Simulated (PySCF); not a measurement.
# Magnetisability: SMILES S(C)C[SiH3], C2H8SSi

Geometry:
```json
{"atom": "C1", "x (Å)": "2.387", "y (Å)": "0.275", "z (Å)": "0.353"}
{"atom": "S2", "x (Å)": "0.870", "y (Å)": "-0.088", "z (Å)": "1.259"}
{"atom": "C3", "x (Å)": "-0.333", "y (Å)": "-0.027", "z (Å)": "-0.085"}
{"atom": "Si4", "x (Å)": "-2.078", "y (Å)": "-0.398", "z (Å)": "0.546"}
{"atom": "H5", "x (Å)": "2.345", "y (Å)": "1.269", "z (Å)": "-0.117"}
{"atom": "H6", "x (Å)": "2.588", "y (Å)": "-0.488", "z (Å)": "-0.415"}
{"atom": "H7", "x (Å)": "3.208", "y (Å)": "0.264", "z (Å)": "1.083"}
{"atom": "H8", "x (Å)": "-0.080", "y (Å)": "-0.768", "z (Å)": "-0.864"}
{"atom": "H9", "x (Å)": "-0.336", "y (Å)": "0.970", "z (Å)": "-0.558"}
{"atom": "H10", "x (Å)": "-2.483", "y (Å)": "0.608", "z (Å)": "1.571"}
{"atom": "H11", "x (Å)": "-2.130", "y (Å)": "-1.763", "z (Å)": "1.149"}
{"atom": "H12", "x (Å)": "-3.026", "y (Å)": "-0.334", "z (Å)": "-0.608"}
```

Method: GIAO B3LYP/6-31G* magnetisability, rotational g tensor and spin-rotation constants, non-relativistic, gas phase (PySCF). Geometry: PBE0-D3(BJ)/def2-SVP.

(1) What are the magnetisability and the molar susceptibility?

(2) Split it along the inertial axes a, b, c into diamagnetic and paramagnetic parts about the centre of mass, with the quadrupole moment.

(3) And the rotational g tensor?

Answers

(1) Isotropic -1051 × 10⁻³⁰ J/T², or -63.3 × 10⁻⁶ cm³/mol; principal values -1105, -1051, -998 × 10⁻³⁰ J/T², anisotropy 92 × 10⁻³⁰ J/T² (root of half the summed squared differences of the principal values). The susceptibility is in cgs units.

(2) 
| axis | χ (10⁻⁶ cm³/mol) | diamagnetic (10⁻⁶ cm³/mol) | paramagnetic (10⁻⁶ cm³/mol) | summed x² of all electrons (Å²) | quadrupole Θ (D Å) |
| --- | --- | --- | --- | --- | --- |
| a | -66.4 | -179.0 | 112.6 | 160.8 | +3.40 |
| b | -63.4 | -746.2 | 682.8 | 27.1 | -1.20 |
| c | -60.1 | -797.0 | 736.9 | 15.1 | -2.20 |

Anisotropies 2χaa − χbb − χcc = -9.3 and 2χbb − χaa − χcc = -0.3 × 10⁻⁶ cm³/mol. Θ is traceless in Buckingham's convention.

(3) 
| axis | rotational constant (GHz) | g | nuclear part | electronic part |
| --- | --- | --- | --- | --- |
| a | 14.8657 | -0.0608 | 0.7252 | -0.7860 |
| b | 1.8801 | -0.0080 | 0.5951 | -0.6031 |
| c | 1.7406 | -0.0096 | 0.5930 | -0.6026 |

Asymmetric top; isotopes 12C, 1H, 32S, 28Si; no vibrational averaging.

The PySCF run behind this (12 atoms in its input) took 5.8 s on one thread of Arm Neoverse V1, with a peak memory of 0.52 GiB. The host was shared with other jobs, which can slow a run.
